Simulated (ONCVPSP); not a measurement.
# PBE ONCV dataset for carbon (C), scalar-relativistic all-electron reference.

- Element: C
- Generator: ONCVPSP 4.0.1
- Type: optimised norm-conserving Vanderbilt (ONCV)
- Functional: PBE
- Relativity: scalar-relativistic
- Frozen core: [He]
- Valence charge: 4
- Reference configuration: 2s2 2p2
- Partial waves: 2s: rc 1.15 bohr, ncon 4, nbas 7, qcut 7.4 1/bohr, 2 projectors, debl 1.2 Ha; 2p: rc 3.10 bohr, ncon 3, nbas 7, qcut 3.7 1/bohr, 2 projectors, debl 3.2 Ha; d scattering state at 0.19 Ha: rc 2.55 bohr, ncon 5, nbas 8, qcut 3.1 1/bohr, 2 projectors, debl 2.4 Ha
- Local potential: polynomial inside 0.90 bohr (lpopt 2, dvloc0 0 Ha)
- Core correction: Teter function, fcfact 2.75, rcfact 1.55

All-electron outer shells of the reference configuration (PBE, scalar-relativistic, ld1.x):

```csv
shell,level (eV),outermost node (bohr),outermost maximum (bohr)
1s,-273.38,–,0.17
2s,-13.75,0.38,1.22
2p,-5.29,–,1.20
```

Task: Estimate the cutoffs (Ha) at which the residual kinetic energy of the hardest occupied pseudo-wave falls to 1 and 0.1 mHa per electron.

Result: 20 Ha and 26 Ha.

Task: What does a ghost test show?

Result: Ghosts flagged at negative energy: p at -26.0 eV, d at -122.9 eV; no localised positive-energy state flagged. A true bound ghost makes a file unfit for plane-wave use.

Task: Which valence shell sets the plane-wave cutoff?

Result: 2s: 20 Ha for 1 mHa per electron, against 5 Ha for 2p.

Its largest configuration-test error is +18 meV (2s2 2p1). 3 of 4 tests not solved or not reliable.

The ONCVPSP run behind this took 3.3 s (wall time) on one thread (processor not recorded).
